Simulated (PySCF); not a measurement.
Job file and geometry (Å, from GFN2-xTB) of an NMR shielding run on `C(C)[O][Al@@H-]([O]C)[AsH2+]C`, C$_{4}$H$_{14}$AlAsO$_{2}$, GIAO PBE0/pcSseg-1 NMR shielding, non-relativistic, gas phase in PySCF; density fitting, a coarse starting grid and PySCF grid level 2 are the driver's defaults:

```
$ OMP_NUM_THREADS=1 python probes_run.py task.json out

{"job": {"kind": "nmr", "xc": "PBE0", "basis": "pcSseg-1"}, "charge": 0, "multiplicity": 1}
C      3.024011    -1.385074    -0.194124
C      2.996948    -0.111551     0.645124
O      1.697213     0.360472     0.782078
Al     0.084210     0.684008     0.905284
O     -0.790629     1.806081     0.041649
C     -1.503913     2.818367    -0.597343
As    -1.044871    -1.157666    -0.607988
C     -2.834709    -1.159675     0.176538
H      2.604048    -1.180539    -1.178648
H      2.415869    -2.150456     0.286793
H      4.042719    -1.748355    -0.302843
H      3.411591    -0.316130     1.640950
H      3.615501     0.659989     0.167569
H     -0.586491     0.300627     2.213841
H     -2.127243     2.392772    -1.392218
H     -2.151275     3.334117     0.117736
H     -0.821231     3.547565    -1.041767
H     -1.448625    -0.655330    -1.960443
H     -1.091405    -2.575261    -1.144183
H     -3.067206    -0.141102     0.486229
H     -2.835993    -1.788319     1.067940
H     -3.598929    -1.515154    -0.513808
```

Problem. What does the program print?

Solution. 
```
coarse grid: 79376 points
cycle   1  E = -2788.4061862924  dE = -1.767e-01  |g| = 1.281e+00  |ddm| = 4.054e+00
cycle   2  E = -2787.9193817168  dE =  4.868e-01  |g| = 1.962e+00  |ddm| = 2.714e+00
cycle   3  E = -2788.6285405142  dE = -7.092e-01  |g| = 2.772e-01  |ddm| = 2.135e+00
cycle   4  E = -2788.6407896126  dE = -1.225e-02  |g| = 8.603e-02  |ddm| = 2.195e-01
cycle   5  E = -2788.6418476996  dE = -1.058e-03  |g| = 2.448e-02  |ddm| = 7.469e-02
cycle   6  E = -2788.6419677662  dE = -1.201e-04  |g| = 8.310e-03  |ddm| = 2.379e-02
cycle   7  E = -2788.6419792486  dE = -1.148e-05  |g| = 2.020e-03  |ddm| = 6.876e-03
cycle   8  E = -2788.6419801100  dE = -8.614e-07  |g| = 6.303e-04  |ddm| = 2.309e-03
final grid: 167424 points
cycle   9  E = -2788.6420470735  dE =  1.706e-08  |g| = 8.523e-04  |ddm| = 1.786e-03
cycle  10  E = -2788.6420468876  dE =  1.859e-07  |g| = 1.280e-03  |ddm| = 1.599e-03
cycle  11  E = -2788.6420472352  dE = -3.476e-07  |g| = 1.115e-04  |ddm| = 9.694e-04
cycle  12  E = -2788.6420472376  dE = -2.412e-09  |g| = 1.613e-05  |ddm| = 8.499e-05
cycle  13  E = -2788.6420472376  dE = -4.320e-11  |g| = 3.737e-06  |ddm| = 1.465e-05
converged SCF energy = -2788.6420472376

GIAO shielding tensors (ppm)
atom      isotropic    diamagn.    paramagn.     s11        s22        s33       span
  0 C      162.901     249.811     -86.910    146.085    160.762    181.857     35.772
  1 C      122.314     237.537    -115.223     92.806    107.627    166.509     73.703
  2 O      271.868     405.034    -133.166    238.310    276.591    300.703     62.393
  3 Al     505.548     798.861    -293.313    448.843    528.457    539.343     90.500
  4 O      312.090     405.682     -93.592    264.703    318.995    352.572     87.869
  5 C      132.003     238.927    -106.924    105.220    106.590    184.198     78.978
  6 As    1738.854    2882.140   -1143.286   1557.784   1760.668   1898.109    340.324
  7 C      187.702     249.536     -61.834    179.312    190.515    193.278     13.966
  8 H       30.378      32.617      -2.239     27.129     30.247     33.757      6.628
  9 H       30.302      31.980      -1.677     27.008     30.033     33.866      6.857
 10 H       30.676      27.427       3.249     26.754     27.529     37.745     10.992
 11 H       27.193      27.426      -0.233     21.812     26.602     33.165     11.353
 12 H       27.313      27.924      -0.611     21.857     26.773     33.308     11.452
 13 H       28.103      32.764      -4.661     24.505     26.349     33.456      8.952
 14 H       27.701      29.755      -2.054     22.518     26.345     34.240     11.722
 15 H       27.509      27.442       0.067     23.202     24.689     34.637     11.435
 16 H       27.553      28.094      -0.540     22.714     25.121     34.824     12.110
 17 H       28.295      33.474      -5.179     22.348     22.944     39.594     17.246
 18 H       27.828      31.498      -3.671     20.649     22.883     39.950     19.301
 19 H       30.421      31.507      -1.086     24.026     29.362     37.875     13.849
 20 H       30.790      30.126       0.664     25.462     27.513     39.397     13.935
 21 H       30.247      28.393       1.854     24.013     27.284     39.443     15.430
```

Relativistic effects, spin–orbit coupling among them, are left out; they matter for As and for the light atoms bonded to it.

Size and cost of the density-fitted run: 237 basis functions, 69 s wall time on 1 thread of an Arm Neoverse V1, shared host; peak memory 1 GiB.
